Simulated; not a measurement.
Reactions of GeH6O2Si, SMILES `[OH][GeH]([OH])[SiH3]`.

Program: an electronic-structure code. Geometries: PBE0-D4/def2-TZVP. ΔE: electronic, gas phase. CCSD(T)/CBS adds triple-zeta CCSD(T) − MP2 to the extrapolated MP2 energy (def2 sets, frozen cores). This one scheme is used for every species. Functionals use def2-TZVPP. For Ga, Ge outer-core shells are correlated without core-valence functions, which leaves a few kJ/mol of doubt a bond. Scalar relativity is left out up to krypton. Each species was taken in one conformer, which may not be the lowest. Close contacts that the SMILES don't draw, and that count in the energies: Ga···O 2.24 Å in `O[SiH]([GeH3])[CH2][GaH2]`; Ga···O 2.24 Å in `O[SiH2][CH2][GaH2]`.

```csv
reaction,CCSD(T)/CBS(def2) (eV)
`[OH][GeH]([OH])[SiH3]` → `[OH][GeH]` + silanol,0.68
`[OH][GeH]([OH])[SiH3]` + `Cl[SiH2]OC1CO1` → `[OH][Ge]([OH])([SiH3])[Cl]` + `[SiH3]OC1CO1`,0.06
`[OH][GeH]([OH])[SiH3]` + SiH₄ → `[OH][GeH]([SiH3])[SiH3]` + H₂O,?
`[OH][GeH]([OH])[SiH3]` + `O[SiH]([GeH3])[CH2][GaH2]` → `[OH][Ge]([OH])([SiH3])[GeH3]` + `O[SiH2][CH2][GaH2]`,-0.20
`[OH][GeH]([OH])[SiH3]` + `O[SiH2][GaH][OH]` → `O[SiH2][GaH][SiH3]` + `[OH][GeH]([OH])[OH]`,0.16
`[OH][GeH]([OH])[SiH3]` + ethane → `C[CH2][GeH]([OH])[OH]` + SiH₄,0.12
`[OH][GeH]([OH])[SiH3]` + silanol → `[OH][GeH]([OH])[O][SiH3]` + SiH₄,-0.65
`[OH][GeH]([OH])[SiH3]` + H₂ → `[OH][GeH2][OH]` + SiH₄,?
`[OH][GeH]([OH])[SiH3]` + `O[SiH2][SiH2]Cl` → `[OH][GeH2][OH]` + `O[SiH2][SiH]([SiH3])Cl`,?
`[OH][GeH]([OH])[SiH3]` + H₂S → `[OH][GeH]([SiH3])[SH]` + H₂O,-0.29
```

(1) Fill in the missing values. (An estimate is asked.)

Largest T1 diagnostic: 0.016, for `[OH][GeH]`.

Answers

(1) The program gave: `[OH][GeH]([OH])[SiH3]` + SiH₄ → `[OH][GeH]([SiH3])[SiH3]` + H₂O: +0.19 eV; `[OH][GeH]([OH])[SiH3]` + H₂ → `[OH][GeH2][OH]` + SiH₄: -0.09 eV; `[OH][GeH]([OH])[SiH3]` + `O[SiH2][SiH2]Cl` → `[OH][GeH2][OH]` + `O[SiH2][SiH]([SiH3])Cl`: +0.05 eV.

Wall times of runs on species here (2 to 14 atoms): PBE0-D4/def2-TZVPP single point (24 runs), 0.05 to 7 s each on 2 to 4 threads, plus one NVIDIA H100 GPU for 3 of the runs; PBE0-D4/def2-TZVP vibrational analysis (16 runs), 0.15 s to 3.6 min each on 2 to 4 threads, plus one NVIDIA H100 GPU for 3 of the runs. They ran on various AMD EPYC, Arm Neoverse and Intel Xeon processors (where recorded). Some hosts and some GPUs were shared with other jobs. The program was a development build.
